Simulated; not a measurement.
C₈H₁₁, charge +1, singlet, at a GFN2-xTB geometry (a state made from the parent by changing its charge). Base run: MP2/3-21G run with an electronic-structure code.

Here is a job for the program.
Input:
```yaml
crystal:
  periodic: [false, false, false]
  atoms:
    - {symbol: C, position_ang: [-0.71344233, 1.27617621, 0.00342689]}
    - {symbol: C, position_ang: [0.50351216, 1.61987803, 0.09648157]}
    - {symbol: C, position_ang: [1.78267274, 0.81938246, -0.02449146]}
    - {symbol: C, position_ang: [1.58603790, -0.63833437, -0.43355591]}
    - {symbol: C, position_ang: [0.72722344, -1.38747957, 0.54609274]}
    - {symbol: C, position_ang: [-0.59858207, -1.42679592, 0.52955063]}
    - {symbol: C, position_ang: [-1.45343811, -0.76087946, -0.50319193]}
    - {symbol: C, position_ang: [-1.96923710, 0.68504544, -0.07082230]}
    - {symbol: H, position_ang: [0.68598264, 2.67122401, 0.31568371]}
    - {symbol: H, position_ang: [2.26867123, 0.87586435, 0.95317038]}
    - {symbol: H, position_ang: [2.42284070, 1.32851336, -0.74758960]}
    - {symbol: H, position_ang: [1.16279537, -0.68608200, -1.43868999]}
    - {symbol: H, position_ang: [2.57346982, -1.10016929, -0.47547407]}
    - {symbol: H, position_ang: [1.25442682, -1.91708495, 1.32523645]}
    - {symbol: H, position_ang: [-1.12652077, -1.97733575, 1.29367870]}
    - {symbol: H, position_ang: [-0.94361365, -0.69359030, -1.46511511]}
    - {symbol: H, position_ang: [-2.37906891, -1.32231078, -0.64652126]}
    - {symbol: H, position_ang: [-2.49331511, 0.62474616, 0.88351931]}
    - {symbol: H, position_ang: [-2.61414783, 1.07426825, -0.85883986]}
basis:
  gaussian:
    orbitals: 3-21G.json
total_charge: 1
magnetization: {spin_polarized: false}
correlation: {method: mp2}
```
The basis file holds 3-21G in the JSON format of the Basis Set Exchange.

The base run was repeated with changes; each row names its change, and settings that it needs were set with it.

```
change                        ΔE vs base (kcal/mol)  SCF-reference <S^2>
----------------------------  ---------------------  -------------------
base                                          0.000                0.000
charge = 0; multiplicity = 2                 -127.2                0.911
charge = 2; multiplicity = 2                  315.3                0.755
charge = 1; multiplicity = 3                   75.2                2.132
charge = 1; multiplicity = 5                  183.0                6.036
reference = unrestricted                      0.065                0.002
charge = 3; multiplicity = 1                  792.0                0.000
charge = 2; multiplicity = 4                  383.7                3.772
```

All states are at the same geometry, so the differences are vertical. Another spin state of an ion may lie lower. Anions depend strongly on diffuse functions, and one that lies above the neutral species isn't bound at this level. A row whose <S^2> is well above S(S+1) is a mixture of spin states.
